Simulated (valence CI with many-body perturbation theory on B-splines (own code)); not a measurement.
Forbidden lines of Cn LXXX

Computed by relativistic CI+MBPT: five valence electrons over a frozen Dirac-Fock core [Ar] 3d10, a basis of 11 s, 11 p, 10 d, 8 f, 5 g, 2 h functions for each j, with the one-electron correlation potential Σ1, the two-electron term Σ2, the three-electron term Σ3, Breit, model QED; selected CI, second order for the rest, scaled by the run's own slope (own B-spline code, finite nucleus).

No measured spectrum was set against this ion. As an estimate, large intervals hold to a few tenths of a per cent, small ones and those within an open d or f shell to about a per cent. Among the levels kept, up to 2300 cm⁻¹ of a level comes from second order outside the variational space, and about a tenth of that is noise between levels of different J, which matters for small intervals. The start configuration was taken from a lighter ion of the sequence.

Lines 1 to 42 of 42 in falling wavelength, among levels below 2360.1 eV, chosen from the decays that carry over 1 % of a level's rate. Wavelengths and rates use the calculated energies. Electric multipoles are in the length gauge, E1 and E2 with the static RPA response of the core. Weak lines are less certain than strong ones. Lines between different terms over intervals too small for the method are left out, as are lines whose strength nearly cancels. The highest levels of a list are the least certain.

Levels are named by their leading jj configuration (3d3/2^4 stands for four electrons in 3d with j = 3/2), which in mixed levels can hold well under half, so a name can repeat and another be missing. Letters in brackets count levels of one name in rising energy.

```csv
λ vac (nm),Upper,Lower,Type,A (s⁻¹),Branch %
7.281,(4s^2 4p1/2 4p3/2 4d5/2) J=9/2,(4s^2 4p1/2 4p3/2 4d3/2) J=7/2,M1,2.81e+07,1.3
1.350,(4s^2 4p3/2^2 4d5/2) J=9/2,(4s^2 4p1/2 4p3/2 4d5/2) J=7/2 [b],M1,1.92e+09,3.4
1.345,(4s^2 4p1/2 4p3/2 4d5/2) J=7/2 [a],(4s^2 4p1/2^2 4d5/2) J=5/2,M1,3.81e+09,45.1
1.345,(4s^2 4p1/2 4p3/2 4d5/2) J=7/2 [a],(4s^2 4p1/2^2 4d5/2) J=5/2,E2,1.52e+08,1.8
1.331,(4s^2 4p1/2 4p3/2 4d5/2) J=9/2,(4s^2 4p1/2^2 4d5/2) J=5/2,E2,1.10e+09,52.4
1.325,(4s^2 4p1/2 4p3/2 4d3/2) J=5/2 [a],(4s^2 4p1/2^2 4d3/2) J=3/2,M1,2.05e+09,3.4
1.325,(4s^2 4p3/2^2 4d5/2) J=7/2,(4s^2 4p1/2 4p3/2 4d5/2) J=5/2 [a],M1,3.14e+09,4.1
1.322,(4s^2 4p1/2 4p3/2 4d3/2) J=1/2 [a],(4s^2 4p1/2^2 4d3/2) J=3/2,M1,4.18e+09,7.1
1.321,(4s^2 4p1/2 4p3/2^2) J=3/2,(4s^2 4p1/2^2 4p3/2) J=3/2,M1,6.58e+09,91.6
1.321,(4s^2 4p1/2 4p3/2^2) J=3/2,(4s^2 4p1/2^2 4p3/2) J=3/2,E2,5.96e+08,8.3
1.320,(4s^2 4p3/2^2 4d5/2) J=7/2,(4s^2 4p1/2 4p3/2 4d5/2) J=3/2 [a],E2,8.16e+08,1.1
1.317,(4s^2 4p3/2^3) J=3/2,(4s^2 4p1/2 4p3/2^2) J=1/2,M1,1.63e+09,1.8
1.316,(4s^2 4p3/2^2 4d5/2) J=7/2,(4s^2 4p1/2 4p3/2 4d5/2) J=9/2,E2,1.04e+09,1.4
1.316,(4s^2 4p3/2^2 4d5/2) J=7/2,(4s^2 4p1/2 4p3/2 4d5/2) J=9/2,M1,7.69e+08,1.0
1.314,(4s^2 4p3/2^2 4d5/2) J=9/2,(4s^2 4p1/2 4p3/2 4d5/2) J=9/2,M1,2.72e+09,4.8
1.314,(4s^2 4p3/2^2 4d5/2) J=9/2,(4s^2 4p1/2 4p3/2 4d5/2) J=9/2,E2,1.16e+09,2.0
1.311,(4s^2 4p1/2 4p3/2 4d3/2) J=7/2,(4s^2 4p1/2^2 4d3/2) J=3/2,E2,1.24e+09,6.6
1.309,(4s^2 4p1/2 4p3/2^2) J=5/2,(4s^2 4p1/2^2 4p3/2) J=3/2,E2,2.22e+09,10.8
1.309,(4s^2 4p1/2 4p3/2^2) J=5/2,(4s^2 4p1/2^2 4p3/2) J=3/2,M1,1.10e+09,5.3
1.302,(4s^2 4p3/2^2 4d5/2) J=7/2,(4s^2 4p1/2 4p3/2 4d5/2) J=7/2 [a],M1,2.13e+09,2.8
1.300,(4s^2 4p3/2^3) J=3/2,(4s^2 4p1/2 4p3/2^2) J=5/2,E2,3.49e+09,3.9
1.300,(4s^2 4p3/2^3) J=3/2,(4s^2 4p1/2 4p3/2^2) J=5/2,M1,1.70e+09,1.9
1.300,(4s^2 4p3/2^2 4d5/2) J=9/2,(4s^2 4p1/2 4p3/2 4d5/2) J=7/2 [a],M1,2.04e+09,3.6
1.300,(4s^2 4p3/2^2 4d5/2) J=9/2,(4s^2 4p1/2 4p3/2 4d5/2) J=7/2 [a],E2,1.01e+09,1.8
1.292,(4s^2 4p1/2 4p3/2^2) J=1/2,(4s^2 4p1/2^2 4p3/2) J=3/2,M1,3.44e+09,68.0
1.292,(4s^2 4p1/2 4p3/2^2) J=1/2,(4s^2 4p1/2^2 4p3/2) J=3/2,E2,1.60e+09,31.6
1.288,(4s^2 4p3/2^3) J=3/2,(4s^2 4p1/2 4p3/2^2) J=3/2,M1,6.84e+09,7.6
0.8569,(4s 4p1/2^2 4d3/2 4f5/2) J=9/2,(4s^2 4p1/2^2 4f5/2) J=5/2,E2,9.79e+09,3.8
0.8568,(4s 4p1/2^2 4p3/2 4d3/2) J=5/2 [a],(4s^2 4p1/2^2 4p3/2) J=3/2,E2,5.51e+09,2.1
0.8563,(4s 4p1/2^2 4d3/2 4d5/2) J=9/2,(4s^2 4p1/2^2 4d5/2) J=5/2,E2,7.24e+09,1.6
0.8552,(4s 4p1/2^2 4d3/2^2) J=3/2,(4s^2 4p1/2^2 4d3/2) J=3/2,E2,5.11e+09,1.9
0.8509,(4s 4p1/2^2 4p3/2 4d3/2) J=7/2,(4s^2 4p1/2^2 4p3/2) J=3/2,E2,1.01e+10,4.0
0.8502,(4s 4p1/2^2 4d3/2 4f7/2) J=7/2 [b],(4s^2 4p1/2^2 4f7/2) J=7/2,E2,1.08e+10,1.2
0.8497,(4s 4p1/2^2 4d3/2 4f7/2) J=11/2,(4s^2 4p1/2^2 4f7/2) J=7/2,E2,9.62e+09,1.3
0.8493,(4s 4p1/2^2 4d3/2^2) J=5/2,(4s^2 4p1/2^2 4d3/2) J=3/2,E2,1.94e+10,6.0
0.8462,(4s 4p1/2^2 4d3/2 4f7/2) J=5/2 [b],(4s^2 4p1/2^2 4f7/2) J=7/2,E2,1.13e+10,1.2
0.8433,(4s 4p1/2^2 4d3/2 4f7/2) J=3/2,(4s^2 4p1/2^2 4f7/2) J=7/2,E2,1.09e+10,1.1
0.8416,(4s 4p1/2^2 4d3/2^2) J=1/2,(4s^2 4p1/2^2 4d3/2) J=3/2,E2,1.41e+10,4.3
0.7475,(4s 4p1/2^2 4d3/2 4d5/2) J=1/2,(4s^2 4p1/2^2 4d3/2) J=3/2,E2,3.27e+10,1.3
0.7463,(4s 4p1/2^2 4p3/2 4d5/2) J=1/2,(4s^2 4p1/2^2 4p3/2) J=3/2,E2,2.97e+10,1.1
0.7038,(4s^2 4p1/2 4p3/2 4f5/2) J=1/2,(4s^2 4p1/2^2 4p3/2) J=3/2,E2,3.48e+10,2.1
0.7023,(4s^2 4p1/2 4d3/2 4f5/2) J=1/2,(4s^2 4p1/2^2 4d3/2) J=3/2,E2,3.35e+10,1.7
```

Run time: a run of the calculation behind this took 4.4 min (wall time) on one thread of Arm Neoverse V2. The host was shared, so the time is rough.
